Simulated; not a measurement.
Reactions of CH₆ClGeNO, SMILES `C[O][GeH]([NH2])[Cl]`.

Program: an electronic-structure code. Geometries: PBE0-D4/def2-TZVP. ΔE: electronic, gas phase. CCSD(T)/CBS is the MP2 limit (def2-TZVPP, def2-QZVPP) plus CCSD(T) − MP2 in def2-TZVPP, frozen cores. This one scheme is used for every species, atoms too. Functionals use def2-TZVPP. Open shells (•) are unrestricted, without spin–orbit coupling. Spin–orbit coupling would lower the free atoms: a little for C, Cl, O; clearly for Ge. For Ge, Se outer-core shells are correlated without core-valence functions, so the limit isn't a true one: a few kJ/mol of doubt a bond, and 10 to 20 or more in all where bonds break to atoms. Scalar relativity is left out up to krypton. Each species was taken in one conformer, which may not be the lowest.

```tsv
reaction	PBE-D4 (kJ/mol)	CCSD(T)/CBS(def2) (kJ/mol)
`C[O][GeH]([NH2])[Cl]` + `O[SiH3]` → `C[O][GeH]([Cl])[O][SiH3]` + NH₃	-41	-45
`C[O][GeH]([NH2])[Cl]` → C• + Cl• + Ge• + 6 H• + N• + O•	3836	3787
`C[O][GeH]([NH2])[Cl]` → `C[O][Ge]([NH2])[Cl]`• + H•	321	367
`C[O][GeH]([NH2])[Cl]` + H₂ → `[NH2][GeH2][Cl]` + CH₃OH	15	20
`C[O][GeH]([NH2])[Cl]` + CH₃OH → `C[O][GeH]([Cl])[O]C` + NH₃	-29	-31
`C[O][GeH]([NH2])[Cl]` + H₂S → `C[O][GeH]([SH])[Cl]` + NH₃	-47	-38
`C[O][GeH]([NH2])[Cl]` → `[Cl][GeH]` + `CON`	351	388
`C[O][GeH]([NH2])[Cl]` + H₂Se → `C[O][GeH]([Cl])[SeH]` + NH₃	-58	-49
`C[O][GeH]([NH2])[Cl]` + H₂O → `C[O][GeH]([OH])[Cl]` + NH₃	-28	-25
`C[O][GeH]([NH2])[Cl]` + `C=C` → `C=[CH][GeH]([NH2])[Cl]` + CH₃OH	32	37
```

Largest T1 diagnostic: 0.014, for `C[O][Ge]([NH2])[Cl]`•.

Wall-clock times of runs on species here (2 to 13 atoms): PBE-D4/def2-TZVPP single point (19 runs), 0.1 to 6.5 s each on 2 to 4 threads, plus one NVIDIA H100 GPU for 2 of the runs; PBE0-D4/def2-TZVP relaxation (19 runs), 0.15 s to 2 min each on 2 to 4 threads, plus one NVIDIA H100 GPU for 6 of the runs. They ran on various AMD EPYC, Arm Neoverse and Intel Xeon processors (where recorded). Some hosts and some GPUs were shared with other jobs. The program was a development build.
